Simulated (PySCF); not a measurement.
# Mayer bond orders and bond lengths

Species: C5H9NSSi.
Atom-mapped SMILES: `[CH3:1][S:2][c:3]1[cH:4][cH:5][n:6]([SiH3:7])[cH:8]1` (hydrogens: H9, H10, H11 on C1; H12 on C4; H13 on C5; H14, H15, H16 on Si7; H17 on C8)

Structure used (GFN2-xTB), in Å, numbered top down from 1:
```xyz
17
C5H9NSSi angstrom
C      3.048    0.806    0.186
S      2.583   -0.946    0.279
C      0.832   -0.833    0.204
C     -0.026   -1.955    0.051
C     -1.296   -1.471    0.030
N     -1.277   -0.108    0.158
Si    -2.676    0.931    0.288
C      0.037    0.274    0.272
H      4.132    0.832    0.134
H      2.621    1.246   -0.710
H      2.706    1.327    1.075
H      0.289   -2.975   -0.032
H     -2.226   -1.994   -0.075
H     -2.196    2.267   -0.054
H     -3.658    0.423   -0.667
H     -3.186    0.880    1.660
H      0.287    1.310    0.384
```

Bond orders from the PBE0/pcSseg-1 density (PySCF). The structure is a single GFN2-xTB conformer in the gas phase; no vibrational or solvent corrections.

Question: How far do the computed orders between heavy atoms stray from the drawn ones?

Answer: The largest departure is 0.430, at N6–C8 (drawn aromatic, 1.070), counting aromatic bonds as 1.5. Drawn single, order below 0.88: N6–Si7 (0.837). The bonds drawn aromatic range from 1.07 to 1.56.

Question: Give the Mayer order of every bond between heavy atoms, beside its length.

Answer: 
```
  bond  drawn as  length (Å)  Mayer order
 C1–S2    single       1.816        1.012
 S2–C3    single       1.757        1.024
 C3–C4  aromatic       1.421        1.311
 C4–C5  aromatic       1.359        1.559
 C5–N6  aromatic       1.369        1.127
N6–Si7    single       1.748        0.837
 N6–C8  aromatic       1.374        1.070
 C8–C3  aromatic       1.365        1.474
```

By pair of heavy elements: C–S: all 2 within 0.02 of one another (1.012 to 1.024). C–C: lowest C3–C4 (1.311, 1.421 Å), highest C4–C5 (1.559, 1.359 Å). C–N: lowest N6–C8 (1.070, 1.374 Å), highest C5–N6 (1.127, 1.369 Å).

Question: And the bonds to hydrogen?

Answer: C–H: 0.94 to 0.99 (6 bonds); H–Si: 0.93 to 0.94 (3 bonds).

Question: Sum the orders of all bonds at each heavy atom with more than one neighbour and set the sums beside the valence in the SMILES.

Answer: C1 3.857 (drawn 4), S2 2.036 (drawn 2), C3 3.809 (drawn 4), C4 3.864 (drawn 4), C5 3.654 (drawn 4), N6 3.034 (drawn 3), Si7 3.652 (drawn 4), C8 3.528 (drawn 4). Orders between atoms that aren't bonded are not in these sums.

The Mayer order sums products of elements of PS (density times overlap matrix) between the two atoms' basis functions, so it depends on the basis set.

The PBE0/pcSseg-1 NMR shielding run behind this (17 atoms in its input) took 63 s of wall time on one thread of Arm Neoverse N1, with a peak memory of 0.85 GiB. The host was shared with other jobs, which can slow a run.
